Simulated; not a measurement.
Consider the ligand exchange at the Si–Br bond: `C=N[SiH2]Br` + NH₃ → `C=N[SiH2]N` + HBr.

Calculated with an electronic-structure code (gas phase, PBE0-D4/def2-TZVP geometries, no zero-point term in ΔE). CCSD(T)/CBS adds triple-zeta CCSD(T) − MP2 to the extrapolated MP2 energy (def2 sets, frozen cores). This one scheme is used for every species. Functionals use def2-TZVPP. B3LYP here is the variant with VWN-RPA as its local correlation; programs differ in this. HSE06 is defined as in plane-wave codes. For Br outer-core shells are correlated without core-valence functions, which leaves a few kJ/mol of doubt a bond. Scalar relativity is left out up to krypton. One conformer a species, not always the lowest.

`C=N[SiH2]Br`:

Cartesian coordinates in Å:
```
C 1.103 -1.061 0.212
N 0.781 0.143 0.391
Si -0.795 0.760 0.011
Br -0.577 2.236 -1.623
H 0.430 -1.829 -0.201
H 2.110 -1.406 0.473
H -1.725 -0.301 -0.462
H -1.328 1.459 1.199
```

NH₃:

```xyz
4

N    -0.206   -0.057    0.184
H    -0.572    0.294   -0.693
H     0.434    0.643    0.540
H     0.343   -0.880   -0.031
```

`C=N[SiH2]N`:

```xyz
10

C    -0.153   -1.642   -1.131
N     0.294   -1.102   -0.088
Si   -0.379    0.363    0.594
N     0.753    1.628    0.778
H     0.298   -2.562   -1.523
H    -1.003   -1.249   -1.716
H    -1.473    0.867   -0.289
H    -0.881   -0.014    1.937
H     1.489    1.555    1.461
H     1.055    2.157   -0.024
```

HBr:

Z-matrix (Å, degrees):
```
Br
H 1 1.420
```

| level | ΔE (kJ/mol) | difference from CCSD(T)/CBS |
| --- | --- | --- |
| HSE06-D4 | 43.4 | 1.7 |
| BLYP | 36.0 | -5.7 |
| B3LYP | 36.3 | -5.4 |
| HF/def2-SVP | 35.1 | -6.6 |
| CCSD/def2-SVP | 31.8 | -9.9 |
| CCSD(T)/def2-SVP | 32.1 | -9.6 |
| CCSD/def2-TZVPP | 35.9 | -5.8 |
| CCSD(T)/def2-TZVPP | 36.6 | -5.1 |
| HF/def2-QZVPP | 37.7 | -4.0 |
| MP2/def2-QZVPP | 43.5 | 1.8 |
| CCSD(T)/CBS | 41.7 | 0 |

Largest T1 diagnostic among the species: 0.012.

At CCSD(T), def2-SVP lies −9.6 kJ/mol from the extrapolated value and def2-TZVPP −5.1 kJ/mol. Leaving LDA and LC-ωPBE aside and taking each functional with its dispersion term where it has one, the values, not all of them listed here, spread over 10.8 kJ/mol, from CAM-B3LYP-D4 to HSE06-D4. LDA lies −9.6 kJ/mol from PBE without D4.

CCSD(T)/CBS has its own doubt, a few kJ/mol and more with outer-core shells, so smaller differences from it don't rank the levels.

Wall times of runs on species here (2 to 10 atoms): PBE0-D4/def2-TZVPP single point (4 runs), 0.46 to 2.3 s each on 2 to 4 threads; CAM-B3LYP-D4/def2-TZVPP single point (4 runs), 0.53 to 3 s each on 2 to 4 threads; B3LYP-D4/def2-TZVPP single point (4 runs), 0.55 to 4.4 s each on 2 to 4 threads; CCSD(T)/def2-QZVPP single point (2 runs), 6.5 to 10 s each on 2 threads; MP2/def2-QZVPP single point (2 runs), 11 to 19 s each on 2 to 4 threads; PBE0-D4/def2-TZVP vibrational analysis (4 runs), 3.5 s to 2.3 min each on 2 to 4 threads. They ran on various AMD EPYC, Arm Neoverse and Intel Xeon processors. The hosts were shared, so the times are rough. The program was a development build.
